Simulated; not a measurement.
All-electron atom: Cd2+ in [Ar] 3d10 4s1.5 4p6 4d10 5s0.5 (fractional occupations, a model configuration).

All-electron calculation, scalar-relativistic Kohn-Sham, MS2 meta-GGA, spin-polarised, spherical densities, finite nucleus; open shells are filled with parallel spins first (spin-orbit coupling, left out, can overturn this in heavy ions); meta-GGA in the generalised Kohn-Sham scheme; Fermi nuclear charge, rms radius 4.6087 fm. Program: a radial shooting solver on a logarithmic mesh with Libxc functionals.

Energy parts (Ry):
part                        energy
total                 -11183.05968
kinetic                11636.76031
electron-nucleus      -26963.62075
Hartree                 4450.56952
exchange-correlation    -306.76877

Orbitals (lengths in bohr, moments of r in powers of bohr):
orbital,occ.,eigenvalue (Ry),<r>
1s up,1,-1953.529,0.03038
1s down,1,-1953.517,0.03038
2s up,1,-291.9876,0.1315
2s down,1,-291.9730,0.1315
2p up,3,-261.8212,0.1149
2p down,3,-261.8069,0.1149
3s up,1,-56.17895,0.3572
3s down,1,-56.16723,0.3572
3p up,3,-46.20511,0.3565
3p down,3,-46.19205,0.3565
3d up,5,-30.73024,0.3348
3d down,5,-30.71574,0.3347
4s up,1,-9.63078,0.8774
4s down,0.5,-9.53768,0.8786
4p up,3,-6.68906,0.9538
4p down,3,-6.61180,0.9560
4d up,5,-2.46642,1.220
4d down,5,-2.41796,1.222
5s up,0.5,-1.63620,2.440
5s down,0,-1.58571,2.433
5p up,0,-1.12871,2.953
5p down,0,-1.07501,2.951

The highest occupied level is 5s up at -22.262 eV. Spin moment in Bohr magnetons: 1. The electron density at the nucleus is 1.635e+05 e/bohr^3 (large components only). Summed over all electrons, <r^2> = 31.34 bohr^2, which gives a Langevin (diamagnetic) susceptibility term of -24.8 x 10^-6 cm^3/mol.

Time and hardware: the run behind this took 0.19 s of wall time on one thread (processor not recorded).
